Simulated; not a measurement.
Coupled-cluster diagnostics for the cluster TiO₂⁻.

Geometry of the doublet (PBE-D4/def2-TZVPD):

```
atom   x (Å)   y (Å)   z (Å)
 Ti1  -0.271   0.021   1.108
  O2   0.728  -0.408  -0.401
  O3  -0.458   0.387  -0.706
```

Correlated methods freeze 7 core orbitals; core or outer-core shells of Ti are correlated, in sets that lack core-valence functions. The structure holds one bond between oxygen atoms, so isomers without such links may lie far lower. At PBE0-D4/def2-TZVPD a triplet of charge 0 lies 0.81 eV below the restricted singlet at the same geometry. The structure comes from a short search, and lower isomers may exist.

Geometry of the charge -1 quartet (PBE-D4/def2-TZVPD):

Cartesian coordinates in Å:
```
Ti -0.881 -0.616 0.417
O 0.086 0.382 -0.848
O 0.795 0.234 0.431
```

Question: Estimate the CCSD(T) correlation energy, the shares of MP2 and (T), T1 and the reference's ⟨S²⟩ for: charge -1, doublet, own geometry in def2-TZVPPD; charge -1, quartet, own geometry in def2-TZVPPD; charge 0, singlet, vertical in def2-TZVPPD; and the rough time on 2 threads of Intel Xeon Platinum 8259CL on a shared host.

Answer: 
```tsv
state	basis	correlation (eV)	MP2 share (%)	(T) share (%)	T1	⟨S²⟩ (pure)	wall time	remarks
charge -1, doublet, own geometry	def2-TZVPPD	-24.617	92.1	5.6	0.073	1.62 (0.75)	51 s	large T1, spin-contaminated
charge -1, quartet, own geometry	def2-TZVPPD	-23.831	93.4	4.8	0.046	3.76 (3.75)	38 s	–
charge 0, singlet, vertical	def2-TZVPPD	-25.769	90.7	7.4	0.109	0.00 (0.00)	20 s	large T1, restricted SCF unstable
```
Customary marks for T1 are 0.02 (closed shells), 0.045 (open shells) and about 0.05 (3d metals). T1 exceeds 0.02 in 3 of 3 rows and 0.045 in 3; the higher it lies, the less the single-reference result can be trusted.
